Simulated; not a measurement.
Program: an electronic-structure code. Geometries: PBE0-D4/def2-TZVP. ΔE: electronic, gas phase. CCSD(T)/CBS adds triple-zeta CCSD(T) − MP2 to the extrapolated MP2 energy (def2 sets, frozen cores). Functionals use def2-TZVPP. For Se outer-core shells are correlated without core-valence functions, which leaves a few kJ/mol of doubt a bond. Scalar relativity is left out up to krypton. One conformer a species, not always the lowest.

Reaction (formal exchange of groups at the Se–H bond): `CB(F)[SeH]` + `CC(=O)C(C(C)=O)C(C)C` → `C[Se]B(C)F` + `CCC(C(C)=O)C(C)=O`

```
         level  ΔE (kJ/mol)
       PBE0-D4          9.2
        r2SCAN          8.3
MP2/def2-QZVPP         11.4
 MP2/CBS(def2)         11.3
```

Question: What does CCSD(T)/CBS give? (Estimate.)

Answer: The calculation gave: +11.6 kJ/mol. The listed levels differ from it by -2.4, -3.3, -0.2, -0.3 kJ/mol.

Largest T1 diagnostic among the species: 0.014.

In def2-TZVPP, CCSD(T) changes the Hartree–Fock value by +6.2 kJ/mol (the triples alone add +0.4 kJ/mol) and MP2 changes it by +5.9 kJ/mol. The D4 term adds +4.9 kJ/mol with B3LYP and +3.1 kJ/mol with PBE0; it sums over pairs of atoms, weighted by their polarisabilities, and B3LYP, whose exchange is more repulsive, gets the larger term.

B3LYP here is the variant with VWN-RPA as its local correlation; programs differ in this.

CCSD(T)/CBS has its own doubt, a few kJ/mol and more with outer-core shells, so smaller differences from it don't rank the levels.

Wall-clock times of runs on species here (8 to 24 atoms): PBE0-D4/def2-TZVPP single point (4 runs), 1.9 to 16 s each on 2 to 5 threads, plus one NVIDIA H100 GPU for 2 of the runs; PBE0-D4/def2-TZVP vibrational analysis (2 runs), 75 s to 5.4 min each on 2 to 4 threads. The processor was AMD EPYC 7R13 (where recorded). Some hosts and some GPUs were shared, so the times are rough. The program was a development build.
